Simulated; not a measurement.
`[SiH3]C1([SiH3])[SiH2]S1`, relaxed with RKS PBE0-D4/def2-TZVP from a PBE-D4/def2-SVP geometry. The force threshold is 0.005 eV/Å; the program also tests the step.

Total charge 0; spin multiplicity 1.

Start:

```xyz
13

Si   -0.667   -1.073    1.329
C     0.123    0.135    0.109
Si   -0.995    1.139   -1.036
Si    1.863   -0.221   -0.466
S     1.421    1.265    0.986
H     0.411   -1.818    2.068
H    -1.523   -0.329    2.316
H    -1.531   -2.057    0.581
H    -1.868    0.208   -1.838
H    -0.150    1.959   -1.971
H    -1.877    2.054   -0.230
H     2.270    0.222   -1.836
H     2.524   -1.484   -0.012
```

(1) By how much does the energy fall, and how many steps does the optimiser take? (Estimate.)

(2) Which bonds change most? (Estimate.)

(3) Give the relaxed structure. (An estimate is asked.)

## Answers

(1) The program gave: 5.91 kJ/mol, in 4 steps.

(2) The calculation gave: Si4–S5 from 2.124 to 2.087 Å; C2–S5 from 1.931 to 1.900 Å; C2–Si4 from 1.867 to 1.842 Å; C2–Si3 from 1.890 to 1.864 Å.

(3) Computed: 
```xyz
13

Si   -0.658   -1.064    1.311
C     0.114    0.129    0.104
Si   -0.983    1.124   -1.028
Si    1.836   -0.212   -0.454
S     1.385    1.244    0.971
H     0.412   -1.808    2.025
H    -1.487   -0.327    2.300
H    -1.526   -2.026    0.578
H    -1.858    0.207   -1.809
H    -0.142    1.919   -1.959
H    -1.839    2.042   -0.233
H     2.248    0.229   -1.803
H     2.498   -1.454   -0.004
```

Wall-clock time of a run on this molecule (13 atoms): PBE0-D4/def2-TZVP relaxation, 27 s. It ran on 4 threads of Arm Neoverse V2. The host was shared, and the program was a development build.
